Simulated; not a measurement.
Cl II, configuration [Ne] 3s1 3p4 4p1 (not the ground configuration). Method: Dirac Kohn-Sham, BLYP, spin-unpolarised, spherical densities, finite nucleus; open shells are shared between the two j in proportion to 2j + 1; Fermi nuclear charge, rms radius 3.3654 fm; computed with a radial shooting solver on a logarithmic mesh with Libxc functionals.

Normalised radial functions P(r) = r R(r) (large component), r in bohr:

| r | 3p1/2 | 4p1/2 |
|---|---|---|
| 0.008763 | 0.0040 | 0.0014 |
| 0.01004 | 0.0051 | 0.0018 |
| 0.0115 | 0.0066 | 0.0023 |
| 0.01318 | 0.0085 | 0.0030 |
| 0.0151 | 0.0109 | 0.0038 |
| 0.0173 | 0.0139 | 0.0049 |
| 0.01982 | 0.0178 | 0.0062 |
| 0.0227 | 0.0227 | 0.0080 |
| 0.02622 | 0.0292 | 0.0103 |
| 0.03004 | 0.0370 | 0.0130 |
| 0.03442 | 0.0466 | 0.0164 |
| 0.03943 | 0.0585 | 0.0205 |
| 0.04517 | 0.0729 | 0.0256 |
| 0.05176 | 0.0904 | 0.0318 |
| 0.0593 | 0.1113 | 0.0391 |
| 0.06793 | 0.1358 | 0.0477 |
| 0.07783 | 0.1641 | 0.0576 |
| 0.08917 | 0.1961 | 0.0688 |
| 0.1022 | 0.2313 | 0.0811 |
| 0.117 | 0.2690 | 0.0942 |
| 0.1341 | 0.3074 | 0.1076 |
| 0.1536 | 0.3446 | 0.1205 |
| 0.176 | 0.3774 | 0.1317 |
| 0.2017 | 0.4022 | 0.1400 |
| 0.231 | 0.4145 | 0.1437 |
| 0.2647 | 0.4094 | 0.1410 |
| 0.3032 | 0.3823 | 0.1304 |
| 0.3474 | 0.3293 | 0.1104 |
| 0.398 | 0.2478 | 0.0801 |
| 0.456 | 0.1376 | 0.0397 |
| 0.5225 | 0.0016 | -0.0098 |
| 0.5986 | -0.1543 | -0.0655 |
| 0.6858 | -0.3205 | -0.1234 |
| 0.7857 | -0.4846 | -0.1779 |
| 0.9001 | -0.6326 | -0.2224 |
| 1.031 | -0.7506 | -0.2499 |
| 1.181 | -0.8256 | -0.2536 |
| 1.354 | -0.8484 | -0.2282 |
| 1.551 | -0.8172 | -0.1715 |
| 1.777 | -0.7385 | -0.0855 |
| 2.052 | -0.6182 | 0.0304 |
| 2.351 | -0.4878 | 0.1528 |
| 2.693 | -0.3583 | 0.2749 |
| 3.086 | -0.2435 | 0.3826 |
| 3.535 | -0.1517 | 0.4626 |
| 4.05 | -0.0860 | 0.5061 |
| 4.64 | -0.0438 | 0.5074 |
| 5.316 | -0.0198 | 0.4663 |
| 6.091 | -0.0078 | 0.3917 |
| 6.978 | -0.0026 | 0.2990 |
| 7.995 | -0.0007 | 0.2057 |
| 9.159 | -0.0002 | 0.1264 |
| 10.49 | 0.0000 | 0.0685 |
| 12.02 | 0.0000 | 0.0324 |
| 13.77 | 0.0000 | 0.0131 |
| 15.78 | 0.0000 | 0.0044 |

3p1/2: eigenvalue -26.047 eV, 1 radial node at r = 0.523 bohr, <r> = 1.60 bohr, 90 % of the charge inside 2.46 bohr. 4p1/2: eigenvalue -5.805 eV, 2 radial nodes at r = 0.509, 1.98 bohr, <r> = 4.88 bohr, 90 % of the charge inside 7.14 bohr.

Cost: the run behind this took 0.1 s on one thread (processor not recorded).
